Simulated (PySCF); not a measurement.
**Identify the compound**

Molecular formula: C4H9F3N2Si. Simulated spectra:

1H NMR (400 MHz, computed): δ 6.37 (m, 1H), 5.59 (s, 1H), 2.18 (s, 3H), 0.35 (br s, 4H).

13C{1H} NMR (computed): δ 169.2 (C), 137.2 (CH), 132.3 (C), 25.3 (CH3).

Method: NMR shieldings at PBE0/pcSseg-1/GIAO, structure optimised with GFN2-xTB, in PySCF (one conformer, relativity neglected, no solvent model, fast rotation and ring inversion assumed for equivalent nuclei).

Referencing at the same level of theory: 1H (31.72 ppm), 13C (186.93 ppm) vs TMS.

Task: Choose the structure that fits.
A. CC/C(=N\[SiH2]N)C(F)(F)F
B. C/C(=C/C(F)(F)F)[SiH](N)N
C. C=C(C)[Si](N)(N)C(F)(F)F

Result: B. 

1. Rings plus π bonds: 1 (no ring in the answer).
2. 4 carbon signals for 4 carbons: no two carbons are equivalent.
3. Carbon types of the structure: 2 × C, 1 × CH, 1 × CH3, leaving 5 H on heteroatoms.
4. δC 169.2: fully substituted alkene carbon.
5. δC 137.2: alkene CH; the olefinic region.
6. δC 132.3: CF3 carbon; 3 electronegative neighbours deshield it.
7. δH 6.37: hydrogen on an alkene CH; olefinic region.
8. δH 2.18: hydrogen on an allylic methyl carbon; allylic position.

The others: C=C(C)[Si](N)(N)C(F)(F)F has carbons computed at 152.8, 138.3, 134.6, 25.8, with a different DEPT pattern; CC/C(=N\[SiH2]N)C(F)(F)F has carbons computed at 175.4, 127.8, 31.9, 15.8, with a different DEPT pattern.

The OH or NH signal is concentration- and solvent-dependent in practice; the value given is the gas-phase one. Splittings by 19F in the carbon and heteronuclear signals aren't shown, as no couplings were computed. Shifts are as computed. Against solution values, carbons near 30 ppm lie about +3 ppm off and those near 130 ppm about +5 ppm. Of 1211 compounds with measured shifts, 218 miss one by over three times the rms of a fit or turn the order of signals round; such compounds aren't used in these exercises. No couplings were computed; multiplicities are counted from neighbouring protons, with m where these are inequivalent, close in shift, in a saturated or five-membered ring or joined by F or P, and br s for small geminal =CH2 splittings.

Run times: 3 timed runs behind this (PBE0/pcSseg-1 NMR shielding; inputs of 19 atoms) took 81 s to 1.7 min of wall time each, on one thread of Arm Neoverse N1. The hosts were shared with other jobs.
